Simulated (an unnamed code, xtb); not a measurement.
**CH3BrGeZn: which of two structures lies lower**

Structure a is a singlet given by its coordinates and structure b is a singlet given by its coordinates. Both are isolated molecules in the gas phase, relaxed with r2SCAN-D4/def2-SVP.

a (Å):

```xyz
7

C     0.9740   -1.2307    1.9497
Br    0.5114   -0.3963   -1.0542
Ge    1.5416   -2.1351    0.3612
Zn   -0.8976   -0.8099    1.3762
H     1.2629   -0.1626    2.0212
H     1.1503   -1.7547    2.9019
H    -2.3902   -0.4744    1.2833
```

Close contacts (Å): C1–Ge3 1.91, C1–Zn4 2.00, Br2–Ge3 2.47, Br2–Zn4 2.84, Ge3–Zn4 2.96, C1–H5 1.11, C1–H6 1.10, Zn4–H7 1.53.

b (Å):

```xyz
7

C    -2.7087   -1.4364   -0.3409
Br   -2.1771   -0.2310    2.6915
Ge   -1.9527    0.2828    0.3568
Zn    0.5382   -0.3238    0.2558
H    -2.3596   -2.3307    0.1956
H    -2.5132   -1.5475   -1.4201
H    -3.8019   -1.3708   -0.1961
```

Close contacts (Å): C1–Ge3 2.00, Br2–Ge3 2.40, Ge3–Zn4 2.57, C1–H5 1.10, C1–H6 1.10, C1–H7 1.10.

Runs give these differences E(b) − E(a): GFN2-xTB −22.7 kcal/mol; HF/STO-3G −62.3 kcal/mol (at GFN2-xTB geometries); r2SCAN-D4/def2-SVP//GFN2-xTB −3.5 kcal/mol.

Question: Estimate E(b) − E(a) at the level CCSD(T)/def2-SVP + ΔMP2/def2-TZVPP.

Answer: Calculated at CCSD(T)/def2-SVP + ΔMP2/def2-TZVPP: E(b) − E(a) = −10.1 kcal/mol, so structure b lies lower.

How the difference moves with the method:

| level | geometry | E(b) − E(a) (kcal/mol) | departure from the last row (kcal/mol) | job, with rough time for the two |
| --- | --- | --- | --- | --- |
| GFN2-xTB | GFN2-xTB | −22.7 | −12.6 | optimisation |
| HF/STO-3G | GFN2-xTB | −62.3 | −52.3 | single point, 26 s |
| r2SCAN-D4/def2-SVP//GFN2-xTB | GFN2-xTB | −3.5 | +6.5 | single point, 6.3 s |
| r2SCAN-D4/def2-SVP | r2SCAN-D4/def2-SVP | −3.6 | +6.5 | optimisation, 61 s |
| HF/def2-SVP | r2SCAN-D4/def2-SVP | −7.3 | +2.8 | part of the CCSD(T) run |
| MP2/def2-SVP | r2SCAN-D4/def2-SVP | −3.3 | +6.8 | part of the CCSD(T) run |
| CCSD(T)/def2-SVP | r2SCAN-D4/def2-SVP | −7.1 | +3.0 | single point |
| CCSD(T)/def2-SVP + ΔMP2/def2-TZVPP | r2SCAN-D4/def2-SVP | −10.1 |  | single point, 94 s |

None of the levels shown reverses the order. The largest departure from CCSD(T)/def2-SVP + ΔMP2/def2-TZVPP is that of HF/STO-3G, 52.3 kcal/mol. The last row adds to CCSD(T) the change of the MP2 difference between the two basis sets, here −3.0 kcal/mol.

With harmonic frequencies from r2SCAN-D4/def2-SVP (ideal gas, rigid rotor, one conformer each, 298.15 K, 1 atm): on the last row, ΔE + ΔZPE = −7.1 kcal/mol. A mode under 50 cm⁻¹ makes harmonic enthalpies and free energies unreliable, so none is given.

The correlated steps freeze 24 core orbitals; the filled d shell of Br and Ge is correlated; the last core shell of Zn is correlated, in a basis made for valence electrons. Programs: unnamed code, xtb 6.7.1; the last row on 2 threads of Intel(R) Xeon(R) Processor @ 2.70GHz on a shared host.
